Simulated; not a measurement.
Species: Tc III. Configuration: [Kr] 4d5.

Calculated with a radial shooting solver on a logarithmic mesh with Libxc functionals: Dirac Kohn-Sham, B86b exchange with PBE correlation, spin-unpolarised, spherical densities, finite nucleus; open shells fill j = l - 1/2 first; Fermi nuclear charge, rms radius 4.4112 fm.

Energy parts (hartree):
| part | energy |
|---|---|
| total | -4285.96184 |
| kinetic | 4452.01582 |
| electron-nucleus | -10332.09248 |
| Hartree | 1722.79628 |
| exchange-correlation | -128.68146 |

Orbitals (lengths in bohr, moments of r in powers of bohr; r(90%) holds 90 % of the orbital's charge):
orbital,occ.,eigenvalue (hartree),<r^4>,<1/r>,r(90%)
1s1/2,2,-767.2025,6.518e-06,44.71,0.0614
2s1/2,2,-109.9381,0.001195,10.20,0.231
2p1/2,2,-101.4218,0.0007908,10.18,0.208
2p3/2,4,-97.07472,0.0008903,9.669,0.214
3s1/2,2,-19.64039,0.06031,3.508,0.613
3p1/2,2,-16.36701,0.06186,3.408,0.618
3p3/2,4,-15.64018,0.06822,3.285,0.633
3d3/2,4,-9.85025,0.06894,3.102,0.633
3d5/2,6,-9.71056,0.07115,3.070,0.638
4s1/2,2,-3.28857,2.429,1.296,1.54
4p1/2,2,-2.33357,3.637,1.176,1.70
4p3/2,4,-2.22542,4.031,1.139,1.75
4d3/2,4,-0.83156,18.04,0.8264,2.54
4d5/2,1,-0.82028,18.76,0.8178,2.57
5s1/2,0,-0.67565,121.0,0.4543,4.10
5p1/2,0,-0.48773,242.9,0.3798,4.89
5p3/2,0,-0.47604,262.9,0.3713,4.99

The highest occupied level is 4d5/2 at -22.321 eV. For comparison, the ionisation energy in NIST's Atomic Spectra Database is 29.550 eV (semi-empirical). In exact Kohn-Sham theory the highest level is minus the ionisation energy, but local and semilocal functionals leave it too shallow, through self-interaction and a potential that decays too fast; potentials with the right tail come closer. The electron density at the nucleus is 1.002e+05 e/bohr^3. Summed over all electrons, <r^2> = 31.22 bohr^2, which gives a Langevin (diamagnetic) susceptibility term of -24.7 x 10^-6 cm^3/mol.

Beside tabulated values, note that spin-unpolarised runs miss the spin-polarisation part of the exchange energy of open shells.

Run time: the calculation behind this took 0.17 s of wall time on one thread (processor not recorded).
